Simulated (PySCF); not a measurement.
A PySCF script (with the pyscf-properties extension) for the NMR shieldings of `CC(C)=C[C@H]([AsH2])C(N)=O`, C₆H₁₂AsNO, on a GFN2-xTB geometry:

```python
import basis_set_exchange as bse
import numpy as np
from pyscf import gto, dft
from pyscf.prop import nmr

atoms = """
C    -1.984451    1.231205   -0.963273
C    -0.913314    0.449692   -0.258656
C    -1.252299    0.074944    1.152509
C     0.231415    0.149528   -0.869340
C     1.383665   -0.620013   -0.318667
As    1.193982   -2.624787   -0.384479
C     1.762096   -0.338525    1.114776
N     1.820155    0.960865    1.468542
O     2.046997   -1.236097    1.885545
H    -2.893609    0.635754   -1.043169
H    -2.230302    2.130487   -0.397753
H    -1.673478    1.520735   -1.963894
H    -2.268165   -0.316795    1.195699
H    -0.575400   -0.676958    1.550265
H    -1.211662    0.952270    1.800123
H     0.353768    0.461285   -1.901594
H     2.273596   -0.390000   -0.921060
H     0.541453   -2.593242   -1.748920
H    -0.172304   -2.636411    0.224670
H     1.512414    1.681884    0.840519
H     2.046523    1.201123    2.419772
"""
names = dict.fromkeys(["C", "As", "N", "O", "H"], "pcSseg-1")
basis = {el: gto.basis.parse(bse.get_basis(n, elements=[el], fmt="nwchem")) for el, n in names.items()}
mol = gto.M(atom=atoms, basis=basis, charge=0, verbose=0)
mf = dft.RKS(mol, xc="PBE0")
mf.grids.level = 2
mf.grids.alignment = dft.numint.BLKSIZE   # the property module wants whole blocks of grid points
mf.conv_tol = 1e-9
mf.kernel()

calc = nmr.RKS(mf)   # GIAO
C = mf.mo_coeff
Co = C[:, mf.mo_occ > 0]
resp = mf.gen_response(singlet=True, hermi=2)
def vind(x):   # induced exchange potential for any number of trial vectors
    d = np.einsum("pi,xij,qj->xpq", C, 2 * x.reshape(-1, C.shape[1], Co.shape[1]), Co, optimize=True)
    return np.einsum("xpq,pi,qj->xij", resp(d - d.transpose(0, 2, 1)), C, Co, optimize=True).ravel()
mo1, _ = nmr.rhf.solve_mo1(calc, with_cphf=vind)
sigma = calc.kernel(mo1)
for i, s in enumerate(sigma):   # ppm
    w = np.linalg.eigvalsh((s + s.T) / 2)
    print("%2d %-2s iso %8.1f  s11 %8.1f  s22 %8.1f  s33 %8.1f" % (i, mol.atom_pure_symbol(i), w.mean(), *w))
```

Question: What are the results?

Answer: 
```
 0 C  iso    157.5  s11    136.9  s22    147.1  s33    188.4
 1 C  iso     43.4  s11    -66.1  s22     37.0  s33    159.3
 2 C  iso    165.1  s11    151.7  s22    164.7  s33    178.8
 3 C  iso     54.5  s11    -49.0  s22     75.2  s33    137.2
 4 C  iso    140.0  s11    105.4  s22    149.3  s33    165.2
 5 As iso   1611.8  s11   1331.9  s22   1591.5  s33   1911.9
 6 C  iso      9.1  s11    -79.9  s22      7.6  s33     99.6
 7 N  iso    152.1  s11     52.7  s22    163.7  s33    239.8
 8 O  iso   -102.6  s11   -401.7  s22   -192.3  s33    286.3
 9 H  iso     29.8  s11     26.4  s22     27.8  s33     35.4
10 H  iso     29.9  s11     26.2  s22     28.1  s33     35.5
11 H  iso     30.0  s11     25.9  s22     28.9  s33     35.0
12 H  iso     30.2  s11     26.5  s22     28.2  s33     36.0
13 H  iso     29.4  s11     24.8  s22     29.5  s33     34.0
14 H  iso     30.1  s11     26.5  s22     28.4  s33     35.6
15 H  iso     25.8  s11     23.2  s22     25.2  s33     29.1
16 H  iso     28.4  s11     25.3  s22     27.1  s33     32.7
17 H  iso     28.7  s11     22.1  s22     25.2  s33     38.8
18 H  iso     28.5  s11     20.9  s22     26.7  s33     37.9
19 H  iso     26.5  s11     21.4  s22     27.1  s33     30.9
20 H  iso     26.9  s11     21.8  s22     23.4  s33     35.3
```

These numbers come from an equivalent density-fitted implementation of the same equations, which agrees with the script to about 0.01 ppm for H and up to a few tenths of a ppm for heavy atoms, so last digits may differ.

Relativistic effects, spin–orbit coupling among them, are left out; they matter for As and for the light atoms bonded to it.

Size and cost of the density-fitted run: 237 basis functions, 110 s wall time on 1 thread of an Arm Neoverse N1, shared host; peak memory 1.1 GiB.
